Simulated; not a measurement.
Correlation energies from several functionals, in hartree. Species: Re2+ [Xe] 4f14 5d5; Cd2+ [Kr] 4d10; Og [Rn] 5f14 6d10 7s2 7p6; Tc+ [Kr] 4d5 5s1; Tl3+ [Xe] 4f14 5d10. Method: non-relativistic Kohn-Sham, exchange-only B88, spin-polarised, spherical densities, point nucleus; computed with a radial shooting solver on a logarithmic mesh with Libxc functionals. Every spin shell is full or empty, so the densities are truly spherical. Functionals are evaluated on that one density, not self-consistently.

| functional | Re2+ | Cd2+ | Og | Tc+ | Tl3+ |
|---|---|---|---|---|---|
| PW92 | -7.5858 | -4.4710 | -12.883 | -3.8786 | -8.3059 |
| VWN5 | -7.6180 | -4.4908 | -12.931 | -3.8966 | -8.3399 |
| PZ | -7.5853 | -4.4687 | -12.905 | -3.8704 | -8.3127 |
| Chachiyo | -7.4979 | -4.4121 | -12.759 | -3.8216 | -8.2171 |
| PW91 | -4.7612 | -2.6900 | -8.3869 | -2.2929 | -5.2487 |
| AM05 | -7.1442 | -4.1650 | -12.233 | -3.6040 | -7.8338 |
| OP (B88) | -3.8523 | -2.3084 | -6.4958 | -1.9605 | -4.2385 |
| TPSS | -4.4265 | -2.4911 | -7.8492 | -2.1125 | -4.8898 |
| revTPSS | -4.4628 | -2.5193 | -7.9039 | -2.1393 | -4.9274 |
| SCAN | -4.4737 | -2.4744 | -7.9052 | -2.1168 | -4.9028 |
| r2SCAN | -4.4878 | -2.4876 | -7.9095 | -2.1337 | -4.9166 |
| B95 | -5.4920 | -3.0309 | -9.8515 | -2.5549 | -6.0827 |

Timing: 5 timed runs behind this needed 0.41 to 0.72 s of wall time each (median 0.56 s), on one thread (processor not recorded).
